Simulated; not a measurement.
C₂H₁₄Si₃Sn⁻, that is SnEt(SiH3)3 with one electron more. Total charge -1; doublet. Geometry PBE-D4/def2-SVP, that of the neutral singlet; atoms count from 1.

Cartesian coordinates in Å:
```
Sn 0.2082 -0.1328 -0.3935
C -1.8178 0.3362 0.3289
C -1.8439 0.7336 1.8039
H -2.4374 -0.5631 0.1333
H -2.2051 1.1458 -0.3233
H -2.8760 0.9661 2.1453
H -1.4597 -0.0758 2.4594
H -1.2253 1.6334 2.0034
Si 0.1685 -0.8359 -2.8838
H -0.3867 0.2715 -3.7420
H -0.6917 -2.0577 -3.0796
H 1.5595 -1.1549 -3.3651
Si 1.1725 -2.0557 1.0490
H 0.3089 -3.2866 0.9427
H 1.2350 -1.6547 2.5008
H 2.5650 -2.4151 0.6014
Si 1.7017 1.9616 -0.0930
H 1.1750 3.1142 -0.9092
H 3.1151 1.6796 -0.5304
H 1.7342 2.3905 1.3518
```

In the def2 sets Sn takes a core potential; there is no spin–orbit coupling. The highest occupied level of the charge -1 doublet lies above zero (up to 2.40 eV). By energy differences it is unbound by 0.97 eV (vertical, against the charge 0 singlet, at PBE0-D4/def2-SVP) and held by the finite basis.

(1) Estimate the Mulliken populations from the PBE0/def2-SVP orbitals of the program.

(2) Where does the spin sit?

(3) And the Mayer bond orders between heavy atoms (over 0.3)?

Results:

(1) 
| atom | charge (e) | spin (α − β) |
| --- | --- | --- |
| Sn1 | 0.01 | 0.48 |
| C2 | -0.23 | 0.00 |
| C3 | -0.07 | 0.00 |
| H4 | 0.02 | 0.03 |
| H5 | 0.02 | 0.03 |
| H6 | 0.00 | 0.00 |
| H7 | 0.03 | 0.02 |
| H8 | 0.03 | 0.02 |
| Si9 | 0.05 | 0.11 |
| H10 | -0.11 | 0.01 |
| H11 | -0.11 | 0.01 |
| H12 | -0.10 | 0.01 |
| Si13 | 0.04 | 0.12 |
| H14 | -0.11 | 0.01 |
| H15 | -0.11 | 0.01 |
| H16 | -0.10 | 0.01 |
| Si17 | 0.04 | 0.12 |
| H18 | -0.11 | 0.01 |
| H19 | -0.10 | 0.01 |
| H20 | -0.11 | 0.01 |
Mulliken values depend strongly on the basis.

(2) Summed by element: Sn 0.48, C 0.00, H 0.16, Si 0.35, of 1 unpaired in all. Largest on single atoms: Sn1 0.48, Si17 0.12, Si13 0.12.

(3) Sn1–C2 0.73 (2.20 Å); Sn1–Si9 0.97 (2.59 Å); Sn1–Si13 0.96 (2.59 Å); Sn1–Si17 0.96 (2.59 Å); C2–C3 1.08 (1.53 Å).
